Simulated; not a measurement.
Results of a calculation; reference values are marked as such.
Es3+, configuration [Rn] 5f9 6d1 (not the ground configuration).

Code: a radial shooting solver on a logarithmic mesh with Libxc functionals. Model: scalar-relativistic Kohn-Sham, r2SCAN, spin-unpolarised, spherical densities, finite nucleus; meta-GGA in the generalised Kohn-Sham scheme; Fermi nuclear charge, rms radius 5.85 fm (estimated from 0.836 A^(1/3) + 0.57 fm).

Energy parts (hartree):
| part | energy |
|---|---|
| total | -33796.4307 |
| kinetic | 41074.0743 |
| electron-nucleus | -86654.7190 |
| Hartree | 12323.0723 |
| exchange-correlation | -538.8583 |

Orbitals (lengths in bohr, moments of r in powers of bohr):
orbital  occ.  eigenvalue (hartree)       <r^4>
1s          2             -5114.496   1.313e-07
2s          2             -986.7772  0.00001729
2p          6             -797.0383  0.00001709
3s          2             -256.4846   0.0006069
3p          6             -204.5457   0.0007704
3d         10             -164.3500   0.0006030
4s          2             -69.36539     0.01179
4p          6             -52.40360     0.01702
4d         10             -37.01187     0.02100
4f         14             -21.37361     0.02167
5s          2             -16.92992      0.1960
5p          6             -11.53083      0.3281
5d         10              -6.26034      0.6254
6s          2              -3.38712       4.414
6p          6              -2.06185       10.42
5f          9              -1.41835       3.482
6d          1              -0.90796       50.56

The highest occupied level is 6d at -24.707 eV. Summed over all electrons, <r^2> = 51.32 bohr^2, which gives a Langevin (diamagnetic) susceptibility term of -40.6 x 10^-6 cm^3/mol. The density falls to 0.001 e/bohr^3 at r = 3.56 bohr.

The run behind this needed 0.2 s of wall time on one thread (processor not recorded).
